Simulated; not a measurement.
Reaction (ligand exchange at the Si–C bond): `N=C(Br)[SiH2]O` + `N[SiH2]F` → `O[SiH2]N[SiH2]F` + `N=CBr`

Gas-phase electronic energies from the program, PBE0-D4/def2-TZVP geometries. CCSD(T)/CBS is the MP2 limit (def2-TZVPP, def2-QZVPP) plus CCSD(T) − MP2 in def2-TZVPP, frozen cores. DFT in def2-TZVPP. For Br outer-core shells are correlated without core-valence functions, which leaves a few kJ/mol of doubt a bond. Scalar relativity is left out up to krypton. One conformer a species, not always the lowest.

`N=C(Br)[SiH2]O`:

Z-matrix (Å, degrees):
```
Si
O 1 1.645
C 1 1.887 2 107.8
H 1 1.483 2 111.9 3 118.7
H 1 1.478 2 109.0 3 -116.9
H 2 0.958 1 118.6 3 -100.4
Br 3 1.936 1 110.5 2 179.1
N 3 1.248 1 130.9 2 -1.4
H 8 1.023 3 110.2 1 -0.1
```

`N[SiH2]F`:

```xyz
7

N    -0.629   -0.771   -0.328
Si    0.365    0.534    0.101
F     1.079    0.389    1.531
H    -0.251   -1.641   -0.665
H    -1.550   -0.888    0.059
H    -0.474    1.749    0.190
H     1.461    0.629   -0.888
```

`O[SiH2]N[SiH2]F`:

```xyz
11

O    -0.976    0.112   -2.337
Si   -1.173   -0.010   -0.711
N     0.214   -0.648    0.097
Si    1.179    0.111    1.284
F     0.652   -0.162    2.770
H    -0.268    0.672   -2.660
H    -1.403    1.315   -0.079
H    -2.337   -0.910   -0.572
H     0.434   -1.616   -0.099
H     2.552   -0.439    1.232
H     1.126    1.574    1.075
```

`N=CBr`:

Cartesian coordinates in Å:
```
N -0.832 -0.338 0.452
C 0.204 0.109 -0.074
Br 1.193 1.501 0.750
H -1.240 -1.079 -0.118
H 0.674 -0.194 -1.010
```

```csv
level,ΔE (kcal/mol)
PBE-QIDH,-15.6
r2SCAN0,-15.3
HF/def2-SVP,-17.6
HF/def2-TZVPP,-18.3
```

Question: What does CCSD(T)/CBS give? (Best estimate.)

Answer: Computed: -15.2 kcal/mol. The listed levels differ from it by -0.4, -0.1, -2.4, -3.1 kcal/mol.

Largest T1 diagnostic among the species: 0.012.

From BLYP to BHLYP (50 % exact exchange), in def2-TZVPP and without D4, ΔE moves by −2.7 kcal/mol. In def2-TZVPP, CCSD(T) changes the Hartree–Fock value by +2.5 kcal/mol (the triples alone add +0.6 kcal/mol) and MP2 changes it by +2.5 kcal/mol. Leaving LDA and LC-ωPBE aside and taking each functional with its dispersion term where it has one, the values, not all of them listed here, spread over 3.4 kcal/mol, from BHLYP-D4 to PBE-D4.

CCSD(T)/CBS has its own doubt, a few kJ/mol and more with outer-core shells, so smaller differences from it don't rank the levels.

Wall times of runs on species here (5 to 11 atoms): PBE-D4/def2-TZVPP single point (4 runs), 1.4 to 2.8 s each; BHLYP-D4/def2-TZVPP single point (4 runs), 1.7 to 3.5 s each; LC-wPBE/def2-TZVPP single point (3 runs), 1.5 to 2.9 s each; MP2/def2-QZVPP single point (4 runs), 8.5 to 25 s each; PBE0-D4/def2-TZVP relaxation (4 runs), 12 to 38 s each; CCSD(T)/def2-TZVPP single point (4 runs), 20 s to 3.4 min each. They ran on 2 to 4 threads of Arm Neoverse V1 or Arm Neoverse V2 (where recorded). Some hosts were shared, so the times are rough. The program was a development build.
